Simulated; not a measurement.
The numbers below are computed, except where a source is named.
Task: Level of theory: scalar-relativistic Kohn-Sham, LB94 model potential, spin-polarised, spherical densities, finite nucleus; open shells are filled with parallel spins first (spin-orbit coupling, left out, can overturn this in heavy ions); Fermi nuclear charge, rms radius of each element as measured or else 0.836 A^(1/3) + 0.57 fm (a radial shooting solver on a logarithmic mesh with Libxc functionals). Response by self-consistent Sternheimer equations with the Hartree and adiabatic LDA kernel, the relativistic mass of each level held fixed and spin-orbit coupling left out. For heavy and open-shell atoms this level of theory can miss by tens of per cent. Rank Ru2+, Nb, Co, Fm3+, Pm+, Nd3+ (NIST ground configurations) by static dipole polarisability, largest first.

Result: Nb 71.11, Pm+ 64.94, Co 39.65, Ru2+ 8.011, Nd3+ 6.845, Fm3+ 6.709 bohr^3.

Time and hardware: 6 timed runs behind this needed 0.63 to 3.2 s of wall time each (median 1.6 s), on one thread (processor not recorded).
